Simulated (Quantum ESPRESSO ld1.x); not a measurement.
ld1.x (Quantum ESPRESSO 7.5) input

```
 &input
    atom='Bk',
    iswitch=1,
    rel=2,
    dft='PBESOL',
    config='[Hg] 5f4 6p2',
    rel_dist='average',
    lsmall=.true.,
    prefix='ld1',
    max_out_wfc=37,
    file_charge='ld1.rho',
 /
```

Output (excerpt):

```
     Program LD1 v.7.5 starts

     --------------------------- All-electron run ----------------------------

     dirac relativistic calculation

     atomic number is 97.00
     dft =PBESOL   lsd =0 sic =0 latt =0  beta=0.20 tr2=1.0E-14
     Exchange-correlation= PBESOL
                           (   1   4  10   8   0   0   0)
     mesh =2149 r(mesh) = 100.41273 a.u. xmin = -8.00 dx = 0.00800
     1 Ry =  13.60569312 eV, c = 137.03599908

     n l j   nl                  e(Ry)          e(Ha)          e(eV)
     Spin orbit split results
     1 0 0.5 1S 1( 2.00)     -9713.1364     -4856.5682   -132153.9530
     2 0 0.5 2S 1( 2.00)     -1862.3033      -931.1517    -25337.9275
     2 1 0.5 2P 1( 2.00)     -1798.4940      -899.2470    -24469.7571
     2 1 1.5 2P 1( 4.00)     -1431.0080      -715.5040    -19469.8561
     3 0 0.5 3S 1( 2.00)      -488.0477      -244.0239     -6640.2276
     3 1 0.5 3P 1( 2.00)      -459.1854      -229.5927     -6247.5352
     3 1 1.5 3P 1( 4.00)      -373.3199      -186.6600     -5079.2765
     4 0 0.5 4S 1( 2.00)      -138.0241       -69.0120     -1877.9131
     4 1 0.5 4P 1( 2.00)      -124.8529       -62.4265     -1698.7104
     4 1 1.5 4P 1( 4.00)      -101.8384       -50.9192     -1385.5815
     3 2 1.5 3D 1( 4.00)      -328.8690      -164.4345     -4474.4911
     3 2 2.5 3D 1( 6.00)      -312.0195      -156.0097     -4245.2414
     5 0 0.5 5S 1( 2.00)       -41.5330       -20.7665      -565.0848
     5 1 0.5 5P 1( 2.00)       -36.1941       -18.0971      -492.4460
     5 1 1.5 5P 1( 4.00)       -30.2863       -15.1432      -412.0665
     4 2 1.5 4D 1( 4.00)       -81.2665       -40.6332     -1105.6869
     4 2 2.5 4D 1( 6.00)       -77.1191       -38.5596     -1049.2589
     6 0 0.5 6S 1( 2.00)       -15.7352        -7.8676      -214.0886
     5 2 1.5 5D 1( 4.00)       -22.4511       -11.2256      -305.4629
     5 2 2.5 5D 1( 6.00)       -21.5394       -10.7697      -293.0580
     4 3 2.5 4F 1( 6.00)       -50.0290       -25.0145      -680.6791
     4 3 3.5 4F 1( 8.00)       -48.8985       -24.4493      -665.2987
     5 3 2.5 5F 1( 1.71)       -12.6834        -6.3417      -172.5662
     5 3 3.5 5F 1( 2.29)       -12.5190        -6.2595      -170.3301
     6 1 0.5 6P 1( 0.67)       -13.8408        -6.9204      -188.3138
     6 1 1.5 6P 1( 1.33)       -12.3524        -6.1762      -168.0628
     Averaged results
     1 0     1S 1( 2.00)     -9713.1364     -4856.5682   -132153.9530
     2 0     2S 1( 2.00)     -1862.3033      -931.1517    -25337.9275
     2 1     2P 1( 6.00)     -1553.5033      -776.7517    -21136.4898
     3 0     3S 1( 2.00)      -488.0477      -244.0239     -6640.2276
     3 1     3P 1( 6.00)      -401.9417      -200.9709     -5468.6961
     4 0     4S 1( 2.00)      -138.0241       -69.0120     -1877.9131
     4 1     4P 1( 6.00)      -109.5099       -54.7549     -1489.9578
     3 2     3D 1(10.00)      -318.7593      -159.3797     -4336.9413
     5 0     5S 1( 2.00)       -41.5330       -20.7665      -565.0848
     5 1     5P 1( 6.00)       -32.2556       -16.1278      -438.8597
     4 2     4D 1(10.00)       -78.7781       -39.3890     -1071.8301
     6 0     6S 1( 2.00)       -15.7352        -7.8676      -214.0886
     5 2     5D 1(10.00)       -21.9041       -10.9520      -298.0200
     4 3     4F 1(14.00)       -49.3830       -24.6915      -671.8903
     5 3     5F 1( 4.00)       -12.5895        -6.2947      -171.2884
     6 1     6P 1( 2.00)       -12.8485        -6.4243      -174.8131

     final scf error:  8.9E-15 reached in  34 iterations

     Etot =  -64378.577959 Ry,  -32189.288980 Ha, -875915.175408 eV

     Ekin =   81657.069659 Ry,   40828.534829 Ha, 1111001.031097 eV
     Encl = -167649.446184 Ry,  -83824.723092 Ha,-2280986.917023 eV
     Eh   =   22642.498387 Ry,   11321.249193 Ha,  308066.884591 eV
     Exc  =   -1028.699820 Ry,    -514.349910 Ha,  -13996.174072 eV

     normalization and overlap integrals

     s(1S/1S) =  1.000000  <r> =   0.0126  <r2> =    0.0002  r(max) =   0.0074
     s(2S/2S) =  1.000000  <r> =   0.0519  <r2> =    0.0033  r(max) =   0.0446
     s(2P/2P) =  1.000000  <r> =   0.0418  <r2> =    0.0022  r(max) =   0.0321
     s(2P/2P) =  1.000000  <r> =   0.0527  <r2> =    0.0034  r(max) =   0.0411
     s(3S/3S) =  1.000000  <r> =   0.1356  <r2> =    0.0212  r(max) =   0.1261
     s(3P/3P) =  1.000000  <r> =   0.1271  <r2> =    0.0190  r(max) =   0.1164
     s(3P/3P) =  1.000000  <r> =   0.1467  <r2> =    0.0250  r(max) =   0.1355
     s(4S/4S) =  1.000000  <r> =   0.2933  <r2> =    0.0973  r(max) =   0.2806
     s(4P/4P) =  1.000000  <r> =   0.2908  <r2> =    0.0964  r(max) =   0.2762
     s(4P/4P) =  1.000000  <r> =   0.3287  <r2> =    0.1227  r(max) =   0.3114
     s(3D/3D) =  1.000000  <r> =   0.1261  <r2> =    0.0187  r(max) =   0.1041
     s(3D/3D) =  1.000000  <r> =   0.1318  <r2> =    0.0202  r(max) =   0.1092
     s(5S/5S) =  1.000000  <r> =   0.5984  <r2> =    0.4003  r(max) =   0.5719
     s(5P/5P) =  1.000000  <r> =   0.6176  <r2> =    0.4282  r(max) =   0.5858
     s(5P/5P) =  1.000000  <r> =   0.6941  <r2> =    0.5400  r(max) =   0.6605
     s(4D/4D) =  1.000000  <r> =   0.3232  <r2> =    0.1203  r(max) =   0.2992
     s(4D/4D) =  1.000000  <r> =   0.3342  <r2> =    0.1284  r(max) =   0.3089
     s(6S/6S) =  1.000000  <r> =   1.1945  <r2> =    1.5809  r(max) =   1.1472
     s(5D/5D) =  1.000000  <r> =   0.7548  <r2> =    0.6440  r(max) =   0.6986
     s(5D/5D) =  1.000000  <r> =   0.7789  <r2> =    0.6853  r(max) =   0.7213
     s(4F/4F) =  1.000000  <r> =   0.3185  <r2> =    0.1181  r(max) =   0.2591
     s(4F/4F) =  1.000000  <r> =   0.3238  <r2> =    0.1219  r(max) =   0.2632
     s(5F/5F) =  1.000000  <r> =   0.9548  <r2> =    1.0473  r(max) =   0.8330
     s(5F/5F) =  1.000000  <r> =   0.9683  <r2> =    1.0765  r(max) =   0.8464
     s(6P/6P) =  1.000000  <r> =   1.2702  <r2> =    1.7904  r(max) =   1.2132
     s(6P/6P) =  1.000000  <r> =   1.4051  <r2> =    2.1882  r(max) =   1.3570

     ------------------------ End of All-electron run ------------------------
```

Run on one thread of a shared host, so times are rough (Intel(R) Xeon(R) Processor @ 2.60GHz): 0.93 s of CPU time, 1.8 s wall, 34 iterations on 2149 mesh points.
